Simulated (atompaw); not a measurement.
Ta (Z = 73): PAW (atompaw) pseudisation with PBE, scalar-relativistic reference atom.

```
Element                 : tantalum (Ta)
Generator               : atompaw 4.2.0.5
Type                    : PAW
Functional              : PBE
Relativity              : scalar-relativistic
Frozen core             : [Kr] 4d10 4f14
Valence charge          : 13
Reference configuration : 5s2 5p6 5d3 6s2 6p0
Partial waves           : 5s (bound): rc 1.30 bohr; 6s (bound): rc 1.50 bohr; 5p (bound): rc 1.40 bohr; 6p (bound, empty): rc 2.75 bohr; 5d (bound): rc 2.75 bohr; 5d channel at 0.3 Ry: rc 2.75 bohr
Local potential         : ultrasoft scheme with l = 3 at -0.5 Ry, radius 1.95 bohr
Core correction         : smooth core density matched at 2.35 bohr
Augmentation charge     : sinc compensation charge, radius 2.30 bohr; PAW radius 2.75 bohr; waves and projectors: custom polynom vanderbiltortho
```

All-electron outer shells of the reference configuration (PBE, scalar-relativistic, ld1.x):

```json
{"shell": "4d", "level (eV)": "-222.19", "outermost node (bohr)": "0.22", "outermost maximum (bohr)": "0.46"}
{"shell": "5s", "level (eV)": "-73.00", "outermost node (bohr)": "0.54", "outermost maximum (bohr)": "0.98"}
{"shell": "5p", "level (eV)": "-39.40", "outermost node (bohr)": "0.58", "outermost maximum (bohr)": "1.13"}
{"shell": "4f", "level (eV)": "-24.70", "outermost node (bohr)": "–", "outermost maximum (bohr)": "0.44"}
{"shell": "6s", "level (eV)": "-5.44", "outermost node (bohr)": "1.32", "outermost maximum (bohr)": "2.78"}
{"shell": "5d", "level (eV)": "-3.59", "outermost node (bohr)": "0.65", "outermost maximum (bohr)": "1.58"}
{"shell": "6p", "level (eV)": "-1.39", "outermost node (bohr)": "1.60", "outermost maximum (bohr)": "3.89"}
```

**Question.** Does the generator finish with these settings?

**Answer.** Yes, a potential is produced.

**Question.** Estimate the cutoffs (Ry, on a coarse ladder) from which the occupation-weighted sum of valence levels, in a spherical-Bessel basis at the reference potential, stays within 10 and 1 mRy of its value at 400 Ry.

**Answer.** 40 Ry and 70 Ry.

**Question.** What does a ghost test show?

**Answer.** No extra level below or beside the all-electron valence levels (s, p, d, f tested).

**Question.** Is the overlap operator S = 1 + Σ q|β⟩⟨β| positive definite (Bessel basis up to 400 Ry)?

**Answer.** Yes: its lowest eigenvalue is 0.38 (s channel).

Run time: the atompaw run behind this took 21 s (wall time) on one thread (processor not recorded).
